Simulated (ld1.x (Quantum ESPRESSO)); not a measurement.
# Scattering properties, PAW potential for Au (Z = 79)

ld1.x (Quantum ESPRESSO) 7.5 input, shortened:

```
&input
   title='Au', zed=79., rel=1, dft='PBE', iswitch=3,
   config='[Xe] 4f14 5d10 6s1 6p0'
 /
 &inputp
   pseudotype=3, lpaw=.true., tm=.true., lloc=-1, rcloc=1.65,
   nlcc=.true., new_core_ps=.true., rcore=1.20,
   which_augfun='BESSEL', rmatch_augfun=1.25
 /
6
5S  1  0   2.00   0.00  1.45  1.55  0.0
6S  2  0   1.00   0.00  1.45  1.55  0.0
5P  2  1   6.00   0.00  1.40  1.75  0.0
6P  3  1   0.00   0.00  1.40  1.75  0.0
5D  3  2  10.00   0.00  1.90  2.25  0.0
5D  3  2   0.00   1.60  1.90  2.25  0.0
 &test
   configts(1)='5s2 5p6 5d10 6s1 6p0'
 /
```

The phase is arctan(r·u′/u) with u = r·R(r), unwrapped; energies in Ry, scanned from -10 to 5 Ry. A pole is an energy at which the radial function vanishes at the test radius. The pseudo phase is shifted by a multiple of π to meet the all-electron one at the reference energy, and phase errors are pseudo minus all-electron; the curves can meet again beyond the range given. Levels narrower than the energy grid can be missing from the lists of poles.

For each channel, where are the poles, and over which energies does the pseudopotential scatter like the atom?

| channel | radius (bohr) | reference energy (Ry) | poles, all-electron | poles, pseudo | unbroken range about the reference energy with phases within 0.05 rad | phase error 1 Ry above the reference energy (rad) |
| --- | --- | --- | --- | --- | --- | --- |
| s | 2.46 | -0.42 | -7.95, 2.14 | -7.95, 2.15 | the whole range | +0.000 |
| p | 2.46 | -0.06 | -4.34, 4.09 | -4.34, 3.89 | above -4.4 | -0.010 |
| d | 2.46 | -0.51 | -0.04 | 0.05 | -0.6 to 0.3 | +0.058 |

The ghost test of this file was not conclusive. Its overlap operator is not positive definite in a basis up to 400 Ry (lowest eigenvalue p -0.43, d -390.86), so the file is unfit for use: the generalised eigenproblem breaks down once the basis is large enough, and its test numbers describe a broken file.

Phases in the s channel:

```
E (Ry)  all-electron  pseudo
-10.00         1.433   1.433
 -9.52         1.429   1.429
 -9.04         1.424   1.424
 -8.56         1.417   1.417
 -8.08         1.389   1.389
 -7.60        -1.722  -1.722
 -7.12        -1.733  -1.733
 -6.64        -1.741  -1.741
 -6.16        -1.750  -1.750
 -5.68        -1.760  -1.760
 -5.20        -1.771  -1.771
 -4.72        -1.784  -1.784
 -4.24        -1.800  -1.800
 -3.76        -1.821  -1.821
 -3.28        -1.847  -1.847
 -2.80        -1.882  -1.882
 -2.32        -1.934  -1.934
 -1.84        -2.017  -2.017
 -1.36        -2.172  -2.172
 -0.88        -2.531  -2.531
 -0.40        -3.395  -3.395
  0.08        -4.139  -4.139
  0.56        -4.432  -4.432
  1.04        -4.567  -4.567
  1.52        -4.645  -4.645
  2.00        -4.699  -4.699
  2.48        -4.741  -4.740
  2.96        -4.777  -4.776
  3.44        -4.811  -4.811
  3.92        -4.848  -4.846
  4.40        -4.889  -4.887
  4.88        -4.943  -4.939
```

Time and hardware: the run behind this needed 1.7 s (wall time) on one thread (processor not recorded).
